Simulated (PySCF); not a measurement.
## Core-level binding energies of AlMe2(k2-BH4)

Compound: AlMe2(k2-BH4), C2H10AlB.
Bonds: Al1–C2, Al1–C6, Al1–B10. Hydrogens: H13, H14 on Al1; H3, H4, H5 on C2; H7, H8, H9 on C6; H11, H12, H13, H14 on B10.

Computed with delta-SCF UKS SCAN, pcX-2 on the ionised atom, pcseg-1 elsewhere, spin-free X2C in PySCF. Each binding energy is the total energy of the core-ionised species, with the hole localised on one atom, minus that of the ground state; both are solved self-consistently, so orbital relaxation is included.

**Question.** What binding energy does each computed site have?

**Answer.** 
```
atom(s)                         environment  level  binding energy (eV)  count
    Al1  aluminium bonded to B, 2 C and 2 H  Al 1s              1566.83      1
  C2/C6         carbon bonded to Al and 3 H   C 1s               289.86      2
    B10          boron bonded to Al and 4 H   B 1s               194.87      1
```

**Question.** Which effective nuclear charge Zeff reproduces each element's mean 1s value in the hydrogen-like formula E = 13.606 eV × Zeff²?

**Answer.** B (Z = 5): mean 194.9 eV, Zeff = 3.78, Z − Zeff = 1.22; C (Z = 6): mean 289.9 eV, Zeff = 4.62, Z − Zeff = 1.38; Al (Z = 13): mean 1566.8 eV, Zeff = 10.73, Z − Zeff = 2.27. Means run over the listed sites, weighted by atom count.

**Question.** What is the longest wavelength that can ionise Al 1s of Al1 vertically?

**Answer.** λ = hc/E = 12398.42 eV Å / 1566.83 eV = 7.913 Å.

The first atom of each set that the bonding makes equivalent was ionised and stands for the set. Geometry: PBE0-D3(BJ)/def2-SVP; no solvent, vibrations or thermal averaging.

Timing: the PySCF run behind this (14 atoms in its input) took 22 s (wall time) on one thread of Arm Neoverse V1, with a peak memory of 0.48 GiB. The host was shared with other jobs.
